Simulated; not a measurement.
Gas-phase electronic energies from the program, PBE0-D4/def2-TZVP geometries. CCSD(T)/CBS adds triple-zeta CCSD(T) − MP2 to the extrapolated MP2 energy (def2 sets, frozen cores). This one scheme is used for every species. Functionals use def2-TZVPP. B3LYP here is the variant with VWN-RPA as its local correlation; programs differ in this. HSE06 is defined as in plane-wave codes. One conformer a species, not always the lowest.

`[CH3][AlH][BH]N` + HCl → `[CH3][AlH][Cl]` + `BN`  (cleavage of the Al–B bond)

(1) Is it downhill or uphill in electronic energy at CCSD(T)/CBS, and by how much? (Estimate.)

(2) What do these levels give: B3LYP-D4, HSE06-D4, B3LYP, SCS-MP2/def2-TZVPP, CCSD(T)/def2-TZVPP, MP2/def2-QZVPP? (Estimate.)

Largest T1 diagnostic among the species: 0.012.

Results:

(1) The program gave: Downhill: ΔE = -211.7 kJ/mol.

(2) The calculation gave: B3LYP-D4 -213.3, HSE06-D4 -205.3, B3LYP -214.9, SCS-MP2/def2-TZVPP -217.6, CCSD(T)/def2-TZVPP -208.2, MP2/def2-QZVPP -221.4 kJ/mol.

From PBE to PBE0 (25 % exact exchange), in def2-TZVPP and without D4, ΔE moves by −6.9 kJ/mol. Leaving LDA and LC-ωPBE aside and taking each functional with its dispersion term where it has one, the values, not all of them listed here, spread over 24.8 kJ/mol, from BHLYP-D4 to revPBE-D4.

Wall times of runs on species here (2 to 11 atoms): HSE06-D4/def2-TZVPP single point, 0.65 s; PBE0-D4/def2-TZVPP single point (4 runs), 0.2 to 6 s each; PBE0-D4/def2-TZVP relaxation (4 runs), 0.65 s to 2.1 min each; PBE0-D4/def2-TZVP vibrational analysis (4 runs), 1.5 s to 4.4 min each. They ran on 2 threads of Arm Neoverse N1 (where recorded). Some hosts were shared with other jobs. The program was a development build.
